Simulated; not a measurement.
All-electron atom: a nucleus of charge 106.5 with 106 electrons in [Rn] 5f14 6d4 7s2.

All-electron calculation, Dirac Kohn-Sham, PBE, spin-unpolarised, spherical densities, point nucleus; open shells are shared between the two j in proportion to 2j + 1. Program: a radial shooting solver on a logarithmic mesh with Libxc functionals.

Energy parts (eV):
part                       energy
total                 -1125296.32
kinetic                1547194.80
electron-nucleus      -3062400.22
Hartree                 407221.08
exchange-correlation    -17311.98

Orbitals (lengths in bohr, moments of r in powers of bohr; <r^-3> diverges for s and p1/2):
\begin{tabular}{lrrrrr}
orbital & occ. & eigenvalue (eV) & <1/r> & <r> & <r^-3> \\ \hline
1s1/2 & 2 & -168045.1 & 167.7 & 0.01072 & - \\
2s1/2 & 2 & -33327.84 & 44.02 & 0.04412 & - \\
2p1/2 & 2 & -32240.13 & 43.71 & 0.03485 & - \\
2p3/2 & 4 & -24034.35 & 27.06 & 0.04732 & 60970 \\
3s1/2 & 2 & -8793.280 & 15.56 & 0.1163 & - \\
3p1/2 & 2 & -8308.162 & 15.39 & 0.1083 & - \\
3p3/2 & 4 & -6346.114 & 10.95 & 0.1305 & 16170 \\
3d3/2 & 4 & -5642.602 & 10.85 & 0.1115 & 2918 \\
3d5/2 & 6 & -5288.242 & 10.13 & 0.1177 & 2028 \\
4s1/2 & 2 & -2435.298 & 6.628 & 0.2500 & - \\
4p1/2 & 2 & -2209.650 & 6.490 & 0.2466 & - \\
4p3/2 & 4 & -1662.202 & 4.979 & 0.2879 & 4619 \\
4d3/2 & 4 & -1325.459 & 4.809 & 0.2801 & 807.3 \\
4d5/2 & 6 & -1232.940 & 4.553 & 0.2914 & 542.4 \\
4f5/2 & 6 & -789.7047 & 4.329 & 0.2717 & 144.8 \\
4f7/2 & 8 & -763.0974 & 4.233 & 0.2770 & 132.4 \\
5s1/2 & 2 & -596.9200 & 3.033 & 0.5007 & - \\
5p1/2 & 2 & -500.8802 & 2.910 & 0.5128 & - \\
5p3/2 & 4 & -351.0888 & 2.324 & 0.5970 & 1255 \\
5d3/2 & 4 & -215.3925 & 2.112 & 0.6408 & 193.4 \\
5d5/2 & 6 & -193.7626 & 2.006 & 0.6678 & 127.0 \\
5f5/2 & 6 & -38.9176 & 1.568 & 0.8369 & 22.08 \\
5f7/2 & 8 & -35.0315 & 1.524 & 0.8600 & 19.67 \\
6s1/2 & 2 & -98.3870 & 1.294 & 1.066 & - \\
6p1/2 & 2 & -67.2768 & 1.169 & 1.163 & - \\
6p3/2 & 4 & -40.7901 & 0.9147 & 1.422 & 204.0 \\
6d3/2 & 1.6 & -9.0278 & 0.6199 & 2.088 & 15.31 \\
6d5/2 & 2.4 & -7.4171 & 0.5698 & 2.266 & 9.031 \\
7s1/2 & 2 & -10.7498 & 0.4489 & 2.828 & - \\
\end{tabular}

The highest occupied level is 6d5/2 at -7.417 eV. The density falls to 0.001 e/bohr^3 at r = 4.58 bohr. Summed over all electrons, <r^2> = 78.29 bohr^2, which gives a Langevin (diamagnetic) susceptibility term of -62 x 10^-6 cm^3/mol.

The run behind this needed 0.31 s of wall time on one thread (processor not recorded).
